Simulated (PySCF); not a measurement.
## Th⁸⁹⁺ (thorium, charge +89) across methods

1s1, 2S determinant. Calculation: PySCF 2.14, in an uncontracted even-tempered set (15 s from 320 bohr⁻², ratio 2.2; 7 p from 480 bohr⁻², ratio 2.4; 4 d from 1400 bohr⁻², ratio 2.4; 3 f from 2200 bohr⁻², ratio 2.4; 3 g from 3300 bohr⁻², ratio 2.4); the non-relativistic Hamiltonian (point nucleus).

```json
{"method": "PBE", "E (hartree)": "-4049.41", "mean ε 1s α (eV)": "-109630.7", "Σ⟨r²⟩ (bohr²)": "0.0003707", "⟨S²⟩": "0.750"}
{"method": "PBE0", "E (hartree)": "-4049.56", "mean ε 1s α (eV)": "-109774.6", "Σ⟨r²⟩ (bohr²)": "0.0003706", "⟨S²⟩": "0.750"}
{"method": "r2SCAN", "E (hartree)": "-4050.00", "mean ε 1s α (eV)": "-109699.6", "Σ⟨r²⟩ (bohr²)": "0.0003705", "⟨S²⟩": "0.750"}
{"method": "UHF", "E (hartree)": "-4049.99822", "mean ε 1s α (eV)": "-110206.1", "Σ⟨r²⟩ (bohr²)": "0.0003704", "⟨S²⟩": "0.750"}
{"method": "M06-2X", "E (hartree)": "-4049.81", "mean ε 1s α (eV)": "-109901.7", "Σ⟨r²⟩ (bohr²)": "0.0003706", "⟨S²⟩": "0.750"}
```

(1) Estimate the same row for LDA.

A non-relativistic calculation at this Z misses sizeable relativistic shifts. For one electron the Hartree and exchange-correlation energies should cancel; what remains is the self-interaction error.

Results:

(1) E (hartree) = -4046.08; mean ε 1s α (eV) = -109553.4; Σ⟨r²⟩ (bohr²) = 0.0003709; ⟨S²⟩ = 0.750.
